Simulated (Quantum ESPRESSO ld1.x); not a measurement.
Results of a calculation; reference values are marked as such.
Hg XLVI, configuration [Ar] 3d10 4s2 4p5 (the NIST ground configuration). Level of theory: Dirac Kohn-Sham, PBEsol, spin-unpolarised, spherical densities, point nucleus; open shells are shared between the two j in proportion to 2j + 1 (ld1.x of Quantum ESPRESSO 7.5).

Normalised radial functions P(r) = r R(r) (large component), r in bohr:

r	3p1/2	3p3/2	3d3/2
0.001143	0.0560	0.0095	0.0002
0.001638	0.0816	0.0186	0.0004
0.002348	0.1213	0.0360	0.0009
0.003366	0.1834	0.0687	0.0022
0.004786	0.2783	0.1271	0.0051
0.00686	0.4279	0.2325	0.0122
0.009833	0.6499	0.4095	0.0295
0.01409	0.9528	0.6825	0.0705
0.0202	1.3012	1.0471	0.1639
0.02895	1.5608	1.4124	0.3624
0.0415	1.4545	1.5299	0.7408
0.05949	0.6513	1.0183	1.3482
0.08526	-0.8604	-0.3183	2.0818
0.1222	-2.3216	-1.9302	2.5603
0.1752	-2.5707	-2.5750	2.3031
0.2491	-1.5419	-1.7741	1.3711
0.357	-0.4446	-0.5936	0.4476
0.5117	-0.0487	-0.0778	0.0628
0.7334	-0.0014	-0.0028	0.0026
1.051	0.0000	0.0000	0.0000

3p1/2: eigenvalue -5376.0 eV, 1 radial node at r = 0.0705 bohr, <r> = 0.168 bohr, 90 % of the charge inside 0.252 bohr. 3p3/2: eigenvalue -4929.4 eV, 1 radial node at r = 0.0794 bohr, <r> = 0.183 bohr, 90 % of the charge inside 0.273 bohr. 3d3/2: eigenvalue -4510.0 eV, 0 radial nodes, <r> = 0.159 bohr, 90 % of the charge inside 0.246 bohr.

Cost: the calculation behind this took 1.2 s on one thread (processor not recorded).
